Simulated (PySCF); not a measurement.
**Finite-field polarisability of Sb⁺ (antimony, charge +1)**

[Kr] 4d10 5s2 5p2, high-spin 3P determinant. Calculation: PySCF 2.14, in x2c-TZVPPall with one added diffuse shell each of s, p, d, f type (9s7p5d3f, 76 functions); scalar relativity by spin-free X2C-1e. Frozen: [Kr] 4d10. Energy changes in a uniform field (μhartree):

```json
{"axis": "x", "F (au)": "0.0029", "HF": "-102.004", "MP2": "-100.979", "CCSD": "-100.850", "CCSD(T)": "-100.868"}
{"axis": "x", "F (au)": "0.0058", "HF": "-408.088", "MP2": "-403.991", "CCSD": "-403.474", "CCSD(T)": "-403.548"}
{"axis": "y", "F (au)": "0.0027", "HF": "-96.757", "MP2": "-96.104", "CCSD": "-96.142", "CCSD(T)": "-96.181"}
{"axis": "y", "F (au)": "0.0054", "HF": "-387.210", "MP2": "-384.601", "CCSD": "-384.749", "CCSD(T)": "-384.909"}
```

By symmetry the remaining axis equals y.

Derive α along x at CCSD(T) from the two fields.

With ΔE = −αF²/2 − γF⁴/24, α = −(16 ΔE(F) − ΔE(2F))/(6F²) = 23.99 bohr³.

And the mean polarisability at each level?

The components xx, yy, zz at CCSD(T) are 23.99, 26.38, 26.38, the third axis being equal by symmetry to one of the two computed. Means: HF 25.78, MP2 25.58, CCSD 25.58, CCSD(T) 25.58 bohr³.
